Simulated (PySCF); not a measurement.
A side-by-side comparison of computed properties.

First species: PdCp(CN)(PH3), C₆H₈NPPd (singlet state).
SMILES: `N#[C][Pd+]1234(<-[PH3])<-[cH]5[cH]->1[cH]->2[cH-]->3[cH]->45`

Second species: 2-oxazoline, C3H5NO.
SMILES: `C1=NCCO1`

Levels: CAM-B3LYP/def2-SVPD for HOMO energy, LUMO energy, HOMO–LUMO gap and static isotropic polarisability; TDDFT CAM-B3LYP/def2-SVPD for lowest singlet excitation; TDA CAM-B3LYP/def2-SVPD for lowest triplet excitation (Tamm–Dancoff). Geometries: PBE0-D3(BJ)/def2-SVP. All species are isolated and taken at one optimised geometry (atoms past krypton carry core potentials, spin–orbit coupling is left out); the electronic structure was computed with PySCF and density fitting.

Values for the first species:

* HOMO energy: -7.39 eV
* LUMO energy: -1.10 eV
* HOMO–LUMO gap: 6.29 eV
* Lowest singlet excitation: 2.48 eV
* Lowest triplet excitation (Tamm–Dancoff): 2.06 eV
* Static isotropic polarisability: 129.6 au

**Question.** Estimate the same properties for the second species, and the change in each.

**Answer.** 
| property | first | second | second less first |
| --- | --- | --- | --- |
| HOMO energy | -7.39 eV | -8.70 eV | -1.31 eV |
| LUMO energy | -1.10 eV | 1.28 eV | +2.38 eV |
| HOMO–LUMO gap | 6.29 eV | 9.98 eV | +3.69 eV |
| lowest singlet excitation | 2.48 eV | 6.53 eV | +4.05 eV |
| lowest triplet excitation (Tamm–Dancoff) | 2.06 eV | 4.69 eV | +2.63 eV |
| static isotropic polarisability | 129.6 au | 43.8 au | -85.8 au |

On the first: S1 lies 3.81 eV below the HOMO–LUMO gap; its leading configuration is HOMO→LUMO, weight 0.95. 1 of the 10 computed singlets lies in the visible range (750 to 380 nm, 1.65 to 3.26 eV), with an oscillator strength of 0.000. Atoms past krypton carry effective core potentials; spin–orbit coupling is left out.

On the second: The vertical singlet–triplet gap S1 − T1 is 1.84 eV (TDDFT singlet less Tamm–Dancoff triplet; S1: HOMO−1→LUMO+1, weight 0.93; T1: HOMO→LUMO+1, weight 0.85). S1 lies 3.45 eV below the HOMO–LUMO gap; its leading configuration is HOMO−1→LUMO+1, weight 0.93.

Run times: of two timed runs behind this (TDDFT CAM-B3LYP/def2-SVPD; inputs of 10 to 17 atoms), the shorter took 36 s of wall time and the longer 2.4 min, on one thread of Arm Neoverse V1 or Arm Neoverse V2. The hosts were shared with other jobs.
